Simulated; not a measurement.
Bond length: PBE against PBE0 for 13 species with C–Ge bonds (Å; each level at its own relaxed geometries; where no basis is named, def2-TZVP; DFT functionals carry a dispersion term only where D3 is named).

```
species                                                  quantity    PBE   PBE0  PBE − PBE0
-------------------------------------------------  --------------  -----  -----  ----------
Ge(CH3)3(OH), singlet                              mean C–Ge bond  1.968  1.951      +0.017
GeF2(CH3)2, singlet                                mean C–Ge bond  1.945  1.927      +0.018
GeF3(CH3), singlet                                 mean C–Ge bond  1.930  1.911      +0.019
C3H10Ge (SMILES C[CH2][GeH2][CH3]), singlet        mean C–Ge bond  1.976  1.960      +0.016
C2H10Ge2 (SMILES [CH3][GeH2][CH2][GeH3]), singlet  mean C–Ge bond  1.972  1.957      +0.016
C2H6Ge2 (SMILES [GeH3][GeH]1[CH]=[CH]1), singlet   mean C–Ge bond  1.943  1.923      +0.020
C3H6Ge (SMILES C#C[CH2][GeH3]), singlet            mean C–Ge bond  1.997  1.978      +0.019
GeCl3(CH3), singlet                                mean C–Ge bond  1.946  1.927      +0.019
C2H4Ge (SMILES [CH]1=[CH][GeH2]1), singlet         mean C–Ge bond  1.930  1.911      +0.019
C2H6Ge (SMILES C=[CH][GeH3]), singlet              mean C–Ge bond  1.952  1.939      +0.013
C2H8Ge2 (SMILES [GeH3]/[CH]=[CH]/[GeH3]), singlet  mean C–Ge bond  1.958  1.945      +0.013
GeH3(tBu) (SMILES C[C](C)(C)[GeH3]), singlet       mean C–Ge bond  2.001  1.982      +0.020
GeF(CH3)3, singlet                                 mean C–Ge bond  1.961  1.944      +0.017
```

Over these rows PBE lies above PBE0 in 13 and below it in 0. Mean signed difference +0.017 Å (median +0.018), mean absolute 0.017 Å. Range: +0.013 (C2H6Ge (SMILES C=[CH][GeH3]), singlet) to +0.020 (C2H6Ge2 (SMILES [GeH3][GeH]1[CH]=[CH]1), singlet); nearest: C2H6Ge (SMILES C=[CH][GeH3]), singlet; C2H8Ge2 (SMILES [GeH3]/[CH]=[CH]/[GeH3]), singlet.

PBE0 is itself an approximate functional, so these are differences between two approximations. How the rows were picked: each rests on the lowest structure that PBE0 found for a species, here main-group singlets alone whose bonds of this kind lie within 0.06 Å of each other, and only if it has the bonds drawn (isomer and cluster sets apart). 23 such values of this class stand on points that pass the checks (modes over 15 cm⁻¹, clear bonding, no singlet with degenerate open orbitals and, where defined, T1 under 0.022 for singlets or 0.03 for open shells and <S²> within 0.1 of the pure value); species with a large T1 in CCSD(T) are not taken. For 23 of them PBE reaches like points (same bonds, angles within 12°, torsions within 30°, angle sums at three-coordinate atoms within 8°) that pass too. These 13, one a species, are a random draw from those not tabulated elsewhere. Differences are taken before rounding.

C2H4Ge (SMILES [CH]1=[CH][GeH2]1), singlet, GeH3(tBu) (SMILES C[C](C)(C)[GeH3]), singlet: The multiplicity was held at 1; other spin states were not compared.
